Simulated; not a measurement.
Starting geometry of a relaxation: C3H9SSi (intended: SMILES C[Si](C)(C)[S]), torsions set: C1-Si2-C3-H9 = 120 deg, C1-Si2-C4-H12 = 120 deg.

```xyz
14

C     -0.4874     1.6731    -0.5115
Si     0.0940     0.1144     0.4203
C      1.6695    -0.5953    -0.3857
C     -1.2877    -1.1995     0.4464
S      0.5552     0.6619     2.4351
H     -0.6725     1.4493    -1.5568
H     -1.4032     2.0683    -0.0847
H      0.2634     2.4578    -0.4678
H      2.4950    -0.6137     0.3191
H      1.5027    -1.6110    -0.7309
H      1.9767     0.0023    -1.2378
H     -0.9573    -2.1114    -0.0389
H     -2.1749    -0.8493    -0.0699
H     -1.5737    -1.4466     1.4632
```
Charge 0, spin multiplicity 2.

Calculation: PBE0/def2-TZVP, unrestricted.

After 25 energy evaluations the energy has fallen by 4.00 kcal/mol and the intended bonds are there. The end point (Cs): minimum. The set torsions now read 179, 179°.

Final geometry:
```xyz
14

C     -0.5625     1.6240    -0.4855
Si     0.1081     0.1198     0.4025
C      1.6312    -0.5467    -0.4693
C     -1.2158    -1.1962     0.5296
S      0.8191     0.6571     2.3524
H     -0.9050     1.3550    -1.4894
H     -1.4101     2.0538     0.0536
H      0.2044     2.3959    -0.5775
H      2.0377    -1.4185     0.0467
H      1.3546    -0.8488    -1.4844
H      2.4142     0.2105    -0.5405
H     -0.8338    -2.0854     1.0355
H     -1.5635    -1.4872    -0.4664
H     -2.0788    -0.8329     1.0927
```

At the end point <S²> = 0.76. On the way the run lingered on a plateau 3.01 kcal/mol above its end. Bonds are judged by distance (1.2 times the sum of covalent radii, 1.32 for bridging hydrogen, 1.5 where pieces are held stiffly; atoms across a flat four-ring of two O, N, S or halogen bridges, and doubly bridged s-block atoms, are not joined).
